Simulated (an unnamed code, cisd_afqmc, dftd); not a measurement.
Species: CF, charge 0, doublet. CF (SMILES [C]F, doublet).
B3LYP-D3(BJ)/def2-TZVP minimum from the unnamed code:
```xyz
2

C      0.0000     0.0000    -0.7653
F      0.0000     0.0000     0.5102
```
Charge 0, spin multiplicity 2.

Quantity: enthalpy of formation at 298 K (by atomisation, with harmonic B3LYP-D3(BJ) thermal terms and the atoms' measured values of the G2/97 table; no spin-orbit terms), in kcal/mol. UHF or UKS for unpaired electrons; spin-orbit terms are left out. Cores are frozen in correlated methods. Rows without X2C or -DK are non-relativistic. AFQMC/CISD: phaseless, guided by CISD from CCSD amplitudes; bars are statistical, one sigma. Outlying blocks are dropped, and bars are widened where a walk drifts. Over all cases where full CI ran beside it in this data, AFQMC minus full CI had a median of +0.1 mEh and passed +0.4 mEh in a tenth of the cases. CBS(X,Y): correlation extrapolated as X^-3, Hartree-Fock from the larger set (Q,5: extrapolated as (X+1)exp(-9√X)). A bracket is a step between two methods taken in the basis named. The functionals are non-relativistic, so their misses hold any scalar relativity. Double hybrids freeze cores in their MP2 part. 'core' is core correlation in cc-pwCVTZ, 'X2C' scalar relativity in cc-pVTZ-DK, both at CCSD(T).

| level | program | enthalpy of formation at 298 K (kcal/mol) | difference against the last row |
|---|---|---|---|
| B3LYP/def2-TZVPD | unnamed code | 57.6 | -0.9 |
| B2GP-PLYP-D4/def2-TZVPD | unnamed code + dftd4 | 60.1 | 1.6 |
| CCSD/cc-pVQZ | unnamed code | 65.6 | 7.1 |
| CCSD/cc-pV5Z | unnamed code | 64.7 | 6.2 |
| AFQMC/CISD/cc-pVDZ | cisd_afqmc | 73.7 ± 0.3 | 15.2 |
| CCSD(T)/CBS(cc-pVQZ,cc-pV5Z) + [CCSDT(Q) - CCSD(T)]/cc-pVDZ + core + X2C | unnamed code | 58.2 | -0.3 |
| CCSD(T)/CBS(cc-pVQZ,cc-pV5Z) + [CCSDT(Q) - CCSD(T)]/cc-pVQZ + [CCSDTQ - CCSDT(Q)]/cc-pVDZ + core + X2C | unnamed code | 58.5 | 0.0 |
